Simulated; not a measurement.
All-electron atom: the einsteinium ion Es46+ in [Kr] 4d10 4f7. Calculated with a radial shooting solver on a logarithmic mesh with Libxc functionals: scalar-relativistic Kohn-Sham, exchange-only LDA, spin-polarised, spherical densities, point nucleus; open shells are filled with parallel spins first (spin-orbit coupling, left out, can overturn this in heavy ions).

Normalised radial functions P(r) = r R(r), r in bohr:

| r | 4s up | 4d down | 4f down |
|---|---|---|---|
| 0.0009274 | 0.3746 | 0.0001 | 0.0000 |
| 0.001179 | 0.4275 | 0.0001 | 0.0000 |
| 0.001499 | 0.4832 | 0.0003 | 0.0000 |
| 0.001905 | 0.5391 | 0.0005 | 0.0000 |
| 0.002422 | 0.5912 | 0.0009 | 0.0000 |
| 0.003079 | 0.6334 | 0.0018 | 0.0000 |
| 0.003883 | 0.6567 | 0.0032 | 0.0000 |
| 0.004936 | 0.6513 | 0.0060 | 0.0001 |
| 0.006275 | 0.6018 | 0.0111 | 0.0001 |
| 0.007978 | 0.4927 | 0.0204 | 0.0003 |
| 0.01014 | 0.3103 | 0.0372 | 0.0007 |
| 0.01289 | 0.0500 | 0.0668 | 0.0017 |
| 0.01639 | -0.2742 | 0.1175 | 0.0040 |
| 0.02083 | -0.6164 | 0.2011 | 0.0090 |
| 0.02649 | -0.8895 | 0.3319 | 0.0202 |
| 0.03367 | -0.9702 | 0.5222 | 0.0438 |
| 0.0428 | -0.7362 | 0.7717 | 0.0914 |
| 0.05441 | -0.1459 | 1.0480 | 0.1824 |
| 0.06917 | 0.6576 | 1.2654 | 0.3435 |
| 0.08794 | 1.2991 | 1.2787 | 0.6031 |
| 0.1118 | 1.2996 | 0.9264 | 0.9730 |
| 0.1421 | 0.4214 | 0.1432 | 1.4172 |
| 0.1792 | -0.9416 | -0.8676 | 1.8138 |
| 0.2278 | -2.0663 | -1.7695 | 2.0269 |
| 0.2896 | -2.2275 | -2.0862 | 1.9007 |
| 0.3682 | -1.5336 | -1.7073 | 1.4418 |
| 0.4681 | -0.6839 | -0.9759 | 0.8400 |
| 0.595 | -0.1865 | -0.3695 | 0.3489 |
| 0.7564 | -0.0281 | -0.0846 | 0.0936 |
| 0.9616 | -0.0020 | -0.0103 | 0.0144 |

4s up: eigenvalue -3646.0 eV, 3 radial nodes at r = 0.0134, 0.0570, 0.153 bohr, <r> = 0.274 bohr, 90 % of the charge inside 0.390 bohr. 4d down: eigenvalue -2721.5 eV, 1 radial node at r = 0.147 bohr, <r> = 0.299 bohr, 90 % of the charge inside 0.437 bohr. 4f down (empty): eigenvalue -2322.0 eV, 0 radial nodes, <r> = 0.279 bohr, 90 % of the charge inside 0.417 bohr.

The run behind this needed 0.24 s on one thread (processor not recorded).
